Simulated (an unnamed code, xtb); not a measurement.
## Two structures of CH3Cl2OSc

Structure X is a triplet given by its coordinates and structure Y is a triplet given by its coordinates. Both are isolated molecules in the gas phase, relaxed with PBE0-D4/def2-SVP.

X (Å):

```yaml
atoms:
  - { symbol: C, position_ang: [-0.2152, -0.5751, 1.1844] }
  - { symbol: Cl, position_ang: [-0.3444, -0.9464, -1.8005] }
  - { symbol: Cl, position_ang: [1.9181, 2.9069, -1.9033] }
  - { symbol: O, position_ang: [0.4431, 0.5366, 0.9551] }
  - { symbol: Sc, position_ang: [0.8287, 1.0958, -0.9888] }
  - { symbol: H, position_ang: [-1.2436, -0.4674, 1.5841] }
  - { symbol: H, position_ang: [0.3631, -1.4089, 1.6312] }
  - { symbol: H, position_ang: [-0.4402, -1.0163, 0.0490] }
```

Close contacts (Å): C1–O4 1.31, C1–Sc5 2.93, Cl2–Sc5 2.49, Cl3–Sc5 2.30, O4–Sc5 2.06, C1–H6 1.11, C1–H7 1.11, C1–H8 1.24, Sc5–H8 2.67.

Y (Å):

```yaml
atoms:
  - { symbol: C, position_ang: [-0.1745, -0.7720, 1.1076] }
  - { symbol: Cl, position_ang: [-1.5017, -0.2579, -2.2367] }
  - { symbol: Cl, position_ang: [0.1181, 2.7024, 0.0824] }
  - { symbol: O, position_ang: [1.9234, 0.0604, -1.4205] }
  - { symbol: Sc, position_ang: [0.1879, 0.6865, -1.0076] }
  - { symbol: H, position_ang: [-0.3022, 0.1057, 1.7483] }
  - { symbol: H, position_ang: [0.8006, -1.2639, 1.0532] }
  - { symbol: H, position_ang: [-1.0516, -1.2612, 0.6734] }
```

Close contacts (Å): C1–Sc5 2.59, Cl2–Sc5 2.29, Cl3–Sc5 2.29, O4–Sc5 1.89, C1–H6 1.09, C1–H7 1.09, C1–H8 1.09, Sc5–H6 2.86, Sc5–H7 2.90, Sc5–H8 2.86.

Q: Estimate E(Y) − E(X) at the level CCSD(T)/def2-SVP + ΔMP2/def2-TZVPP.

A: Calculated at CCSD(T)/def2-SVP + ΔMP2/def2-TZVPP: E(Y) − E(X) = −7.9 kcal/mol, so structure Y lies lower.

Level by level:

```tsv
level	geometry	E(Y) − E(X) (kcal/mol)	departure from the last row (kcal/mol)	job, with rough time for the two
PBE0-D4/def2-SVP	PBE0-D4/def2-SVP	+7.2	+15.1	optimisation, 6.8 min
HF/def2-SVP	PBE0-D4/def2-SVP	−22.0	−14.1	part of the CCSD(T) run
MP2/def2-SVP	PBE0-D4/def2-SVP	−11.1	−3.3	part of the CCSD(T) run
CCSD(T)/def2-SVP	PBE0-D4/def2-SVP	−7.5	+0.4	single point
CCSD(T)/def2-SVP + ΔMP2/def2-TZVPP	PBE0-D4/def2-SVP	−7.9		single point, 5.4 min
```

PBE0-D4/def2-SVP puts the two in the other order. The largest departure from CCSD(T)/def2-SVP + ΔMP2/def2-TZVPP is that of PBE0-D4/def2-SVP, 15.1 kcal/mol. Levels run at GFN2-xTB geometries aren't shown. The last row adds to CCSD(T) the change of the MP2 difference between the two basis sets, here −0.4 kcal/mol. The triplet state of X needn't be its ground state. The triplet state of Y needn't be its ground state.

With harmonic frequencies from PBE0-D4/def2-SVP (ideal gas, rigid rotor, one conformer each, 298.15 K, 1 atm): on the last row, ΔE + ΔZPE = −9.8 kcal/mol. A mode under 50 cm⁻¹ makes harmonic enthalpies and free energies unreliable, so none is given.

Open shells are spin-unrestricted. The correlated steps freeze 17 core orbitals. Run with the unnamed code; the last row on 2 threads of Arm Neoverse V1 on a shared host.
